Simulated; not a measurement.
The numbers below are computed, except where a source is named.
In, configuration [Kr] 4d10 5s2 5p1 (the NIST ground configuration). Level of theory: scalar-relativistic Kohn-Sham, PBE, spin-polarised, spherical densities, finite nucleus; open shells are filled with parallel spins first (spin-orbit coupling, left out, can overturn this in heavy ions); Fermi nuclear charge, rms radius 4.6156 fm (a radial shooting solver on a logarithmic mesh with Libxc functionals).

Unscreened Slater integrals over Kohn-Sham orbitals (hartree). They are taken over the spin-up orbitals.

| integral | value |
|---|---|
| F0(5p,5p) | 0.24556 |
| F2(5p,5p) | 0.12594 |
| F0(5p,5s) | 0.28256 |
| G1(5p,5s) | 0.16966 |
| F0(5p,4d) | 0.31977 |
| F2(5p,4d) | 0.071259 |
| G1(5p,4d) | 0.025871 |
| G3(5p,4d) | 0.021117 |
| F0(5p,4p) | 0.32476 |
| F2(5p,4p) | 0.052185 |
| G0(5p,4p) | 0.0087472 |
| G2(5p,4p) | 0.010931 |
| F0(5s,5s) | 0.34512 |
| F0(5s,4d) | 0.42876 |
| G2(5s,4d) | 0.060041 |
| F0(5s,4p) | 0.44061 |
| G1(5s,4p) | 0.024493 |
| F0(4d,4d) | 0.76756 |
| F2(4d,4d) | 0.38046 |
| F4(4d,4d) | 0.24864 |
| F0(4d,4p) | 0.85486 |
| F2(4d,4p) | 0.42274 |
| G1(4d,4p) | 0.53393 |
| G3(4d,4p) | 0.32685 |
| F0(4p,4p) | 0.97607 |
| F2(4p,4p) | 0.51140 |

Derived for the open shells (J is the average intra-shell exchange parameter used in DFT+U). 5p: J = F2/5 = 0.02519 hartree.

Timing: the calculation behind this took 3.2 s on one thread (processor not recorded).
